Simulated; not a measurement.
Problem. The mean radii <r> (bohr) of the occupied orbitals of an atom or ion are listed with their occupations. All-electron calculation, Dirac Kohn-Sham, LB94 model potential, spin-unpolarised, spherical densities, finite nucleus; Fermi nuclear charge, rms radius of each element as measured or else 0.836 A^(1/3) + 0.57 fm. Program: a radial shooting solver on a logarithmic mesh with Libxc functionals.

orbital  occ.      <r>
1s1/2       2  0.01259
2s1/2       2  0.05194
2p1/2       2  0.04166
2p3/2       4  0.05261
3s1/2       2   0.1356
3p1/2       2   0.1268
3p3/2       4   0.1464
3d3/2       4   0.1258
3d5/2       6   0.1315
4s1/2       2   0.2936
4p1/2       2   0.2906
4p3/2       4   0.3284
4d3/2       4   0.3228
4d5/2       6   0.3338
4f5/2       6   0.3175
4f7/2       8   0.3228
5s1/2       2   0.5962
5p1/2       2   0.6142
5p3/2       4   0.6915
5d3/2       4   0.7505
5d5/2       6   0.7746
6s1/2       2    1.178
6p1/2       2    1.247
5f5/2       3   0.9381

Name the element and its charge. Open shells, if any, fill j = l - 1/2 first.

Solution. Z = 97, berkelium, charge +12: Bk12+ in [Hg] 5f3 6p2. The 1s radius gives Z: for a bare nucleus <r> = (2 gamma + 1)/(2Z) with gamma = sqrt(1 - (Z/c)^2), 0.01244 bohr for Z = 97, and screening makes it slightly larger (0.01259 here). The occupations add up to 85, and the charge is Z minus that.

Run time: the run behind this needed 0.24 s of wall time on one thread (processor not recorded).
